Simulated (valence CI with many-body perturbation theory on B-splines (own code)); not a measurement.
# Forbidden lines of Hs VI

Computed by configuration interaction combined with many-body perturbation theory (CI+MBPT): three valence electrons over a frozen Dirac-Fock core [Rn] 5f14, a basis of 9 s, 9 p, 10 d, 8 f, 5 g, 3 h, 1 i functions for each j, with the one-electron correlation potential Σ1 (screened to all orders), the two-electron term Σ2, the three-electron term Σ3, Breit, model QED; selected single and double excitations, second order for the rest, scaled by the run's own slope (own B-spline code, finite nucleus).

No measured levels were compared; by estimate terms of the open shell hold to 2 to 4 % of their energy, and close levels can change places; different configurations can be misplaced against each other by 1,000 to 8,000 cm⁻¹. Core correlation moves these levels by up to 19000 cm⁻¹, and in measured spectra 5 to 20 % of such shifts remained as error; rates that hang on mixing are uncertain with them.

Lines 1 to 50 of 120 in falling wavelength, among levels below 197910 cm⁻¹, chosen from the decays that carry over 1 % of a level's rate. Wavelengths and rates use the calculated energies, so an error of 2000 cm⁻¹ moves a line at 55980 Å by 110 % and its rate by three times that or more. Electric multipoles are in the length gauge, E1 and E2 with the static RPA response of the core. S is in atomic units (e²a₀⁴ for E2 and M2, e²a₀⁶ for E3), for M1 in squared Bohr magnetons. Weak lines are less certain than strong ones. Lines between different terms over intervals too small for the method are left out, as are lines whose strength nearly cancels. Intervals below about 2000 cm⁻¹, as at the head of this list, are uncertain by tens of per cent.

Levels are named by their leading jj configuration (3d3/2^4 stands for four electrons in 3d with j = 3/2), which in mixed levels can hold well under half, so a name can repeat and another be missing. Letters in brackets count levels of one name in rising energy.

```
λ vac (Å)                       Upper                      Lower  Type   A (s⁻¹)  S (a.u.)
    55980       (6d3/2^2 6d5/2) J=9/2      (6d3/2^2 6d5/2) J=7/2    M1  5.79e-02  3.76e+00
    34200       (6d3/2^2 6d5/2) J=1/2      (6d3/2^2 6d5/2) J=3/2    M1  5.34e-01  1.58e+00
    27280          (6d3/2^2 7s) J=5/2         (6d3/2^2 7s) J=3/2    M1  8.68e-01  3.92e+00
    21320       (6d3/2^2 6d5/2) J=3/2  (6d3/2^2 6d5/2) J=5/2 [a]    M1  1.10e+00  1.58e+00
    15030       (6d3/2^2 6d5/2) J=7/2  (6d3/2^2 6d5/2) J=5/2 [a]    M1  6.27e+00  6.31e+00
    12910      (6d3/2 6d5/2^2) J=11/2      (6d3/2 6d5/2^2) J=9/2    M1  2.65e+00  2.54e+00
    12650          (6d3/2^2 7s) J=5/2  (6d3/2^2 6d5/2) J=5/2 [b]    M1  4.38e+00  1.97e+00
    11490   (6d3/2 6d5/2^2) J=5/2 [b]  (6d3/2 6d5/2^2) J=3/2 [a]    M1  1.23e+01  4.15e+00
    11490   (6d3/2 6d5/2^2) J=7/2 [b]         (6d3/2^2 7s) J=5/2    M1  1.62e+00  7.28e-01
    11150   (6d3/2 6d5/2^2) J=3/2 [a]  (6d3/2^2 6d5/2) J=5/2 [b]    M1  2.66e+00  5.47e-01
    11080  (6d3/2 6d5/2 7s) J=7/2 [a]  (6d3/2 6d5/2^2) J=5/2 [b]    M1  1.40e+01  5.67e+00
     9584  (6d3/2 6d5/2 7s) J=3/2 [a]         (6d3/2^2 7s) J=1/2    M1  1.79e+01  2.33e+00
     8520   (6d3/2 6d5/2^2) J=5/2 [a]  (6d3/2 6d5/2^2) J=7/2 [a]    M1  4.52e+00  6.22e-01
     7806             (6d5/2^3) J=9/2     (6d3/2 6d5/2^2) J=11/2    M1  5.57e+00  9.82e-01
     7637   (6d3/2 6d5/2^2) J=5/2 [a]  (6d3/2^2 6d5/2) J=5/2 [b]    M1  1.32e+01  1.30e+00
     7449   (6d3/2 6d5/2^2) J=5/2 [b]         (6d3/2^2 7s) J=3/2    M1  5.17e+00  4.75e-01
     7243             (6d5/2^3) J=3/2  (6d3/2 6d5/2^2) J=3/2 [a]    M1  1.68e+01  9.46e-01
     6863   (6d3/2^2 6d5/2) J=5/2 [b]      (6d3/2^2 6d5/2) J=7/2    M1  4.30e+00  3.09e-01
     6560   (6d3/2^2 6d5/2) J=5/2 [a]            (6d3/2^3) J=3/2    M1  1.03e+02  6.48e+00
     6555   (6d3/2 6d5/2^2) J=7/2 [b]  (6d3/2 6d5/2^2) J=7/2 [a]    M1  6.54e+00  5.46e-01
     6278   (6d3/2 6d5/2^2) J=7/2 [a]      (6d3/2^2 6d5/2) J=7/2    M1  4.33e+01  3.18e+00
     6048   (6d3/2^2 6d5/2) J=5/2 [b]      (6d3/2^2 6d5/2) J=3/2    M1  2.83e+01  1.39e+00
     6019   (6d3/2 6d5/2^2) J=7/2 [b]  (6d3/2^2 6d5/2) J=5/2 [b]    M1  7.93e+00  5.13e-01
     5937  (6d3/2 6d5/2 7s) J=5/2 [a]  (6d3/2 6d5/2^2) J=7/2 [b]    M1  3.37e+00  1.57e-01
     5914             (6d5/2^3) J=3/2      (6d3/2 6d5/2^2) J=1/2    M1  3.18e+01  9.75e-01
     5898       (6d3/2 6d5/2^2) J=9/2      (6d3/2^2 6d5/2) J=9/2    M1  7.95e+01  6.05e+00
     5661   (6d3/2 6d5/2^2) J=5/2 [b]  (6d3/2^2 6d5/2) J=5/2 [b]    M1  2.25e+01  9.08e-01
     5601          (6d3/2^2 7s) J=3/2      (6d3/2^2 6d5/2) J=1/2    M1  1.25e+01  3.25e-01
     5396             (6d5/2^3) J=3/2         (6d3/2^2 7s) J=3/2    M1  1.96e+01  4.56e-01
     5336       (6d3/2 6d5/2^2) J=9/2      (6d3/2^2 6d5/2) J=7/2    M1  5.76e+01  3.24e+00
     5325  (6d3/2 6d5/2 7s) J=7/2 [a]         (6d3/2^2 7s) J=5/2    M1  8.88e+01  3.98e+00
     5134       (6d3/2 6d5/2^2) J=1/2      (6d3/2^2 6d5/2) J=1/2    M1  1.45e+02  1.46e+00
     5017       (6d3/2^2 6d5/2) J=3/2            (6d3/2^3) J=3/2    M1  8.98e+01  1.68e+00
     4865             (6d5/2^3) J=9/2      (6d3/2 6d5/2^2) J=9/2    M1  1.10e+02  4.69e+00
     4833          (6d3/2^2 7s) J=5/2      (6d3/2^2 6d5/2) J=9/2    E2  1.16e+00  1.64e+01
     4813          (6d3/2^2 7s) J=3/2      (6d3/2^2 6d5/2) J=3/2    M1  8.20e+01  1.36e+00
     4711   (6d3/2^2 6d5/2) J=5/2 [b]  (6d3/2^2 6d5/2) J=5/2 [a]    M1  5.99e+00  1.39e-01
     4567       (6d3/2^2 6d5/2) J=7/2            (6d3/2^3) J=3/2    E2  9.57e-02  1.36e+00
     4516  (6d3/2 6d5/2 7s) J=3/2 [a]  (6d3/2 6d5/2^2) J=5/2 [a]    M1  4.66e+00  6.36e-02
     4464       (6d3/2 6d5/2^2) J=1/2      (6d3/2^2 6d5/2) J=3/2    M1  1.16e+01  7.65e-02
     4449          (6d3/2^2 7s) J=5/2      (6d3/2^2 6d5/2) J=7/2    M1  7.61e+00  1.49e-01
     4429   (6d3/2 6d5/2^2) J=3/2 [a]      (6d3/2^2 6d5/2) J=1/2    M1  1.82e+01  2.34e-01
     4428   (6d3/2 6d5/2^2) J=7/2 [a]  (6d3/2^2 6d5/2) J=5/2 [a]    M1  1.95e+02  5.02e+00
     4391             (6d5/2^3) J=3/2  (6d3/2^2 6d5/2) J=5/2 [b]    M1  7.09e+01  8.90e-01
     4375       (6d3/2^2 6d5/2) J=1/2            (6d3/2^3) J=3/2    M1  3.17e+01  1.97e-01
     4375       (6d3/2^2 6d5/2) J=1/2            (6d3/2^3) J=3/2    E2  1.56e+00  4.46e+00
     4280             (6d5/2^3) J=9/2  (6d3/2 6d5/2^2) J=7/2 [a]    M1  1.61e+02  4.67e+00
     4091          (6d3/2^2 7s) J=5/2      (6d3/2^2 6d5/2) J=3/2    M1  1.96e+00  2.99e-02
     4083  (6d3/2 6d5/2 7s) J=5/2 [a]  (6d3/2 6d5/2^2) J=3/2 [a]    M1  2.36e+01  3.58e-01
     4049      (6d3/2 6d5/2^2) J=11/2      (6d3/2^2 6d5/2) J=9/2    M1  6.35e+01  1.88e+00
```

Cost: the calculation behind this needed 4.3 min on one thread of Intel Xeon at 2.3 GHz. The host was shared with other jobs.
